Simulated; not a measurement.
All-electron atom: Si II in [Ne] 3s2 3p1. All-electron calculation, scalar-relativistic Kohn-Sham, PW91, spin-polarised, spherical densities, point nucleus; open shells are filled with parallel spins first. Program: a radial shooting solver on a logarithmic mesh with Libxc functionals.

Unscreened Slater integrals over Kohn-Sham orbitals (hartree). They are taken over the spin-up orbitals. Empty in this configuration: 4s.

F0(3p,3p): 0.37042
F2(3p,3p): 0.18855
F0(3p,3s): 0.40028
G1(3p,3s): 0.26274
F0(3p,2p): 0.50425
F2(3p,2p): 0.075274
G0(3p,2p): 0.030565
G2(3p,2p): 0.029454
F0(3p,2s): 0.50045
G1(3p,2s): 0.023797
F0(3p,4s): 0.20567
G1(3p,4s): 0.021728
F0(3s,3s): 0.43910
F0(3s,2p): 0.58328
G1(3s,2p): 0.039981
F0(3s,2s): 0.57996
G0(3s,2s): 0.031762
F0(3s,4s): 0.21052
G0(3s,4s): 0.013187
F0(2p,2p): 1.7145
F2(2p,2p): 0.78558
F0(2p,2s): 1.6437
G1(2p,2s): 0.98079
F0(2p,4s): 0.23159
G1(2p,4s): 0.0063371
F0(2s,2s): 1.5981
F0(2s,4s): 0.23103
G0(2s,4s): 0.0049741
F0(4s,4s): 0.16600

Derived for the open shells (J is the average intra-shell exchange parameter used in DFT+U). 3p: J = F2/5 = 0.03771 hartree.

Run time: the calculation behind this took 0.19 s on one thread (processor not recorded).
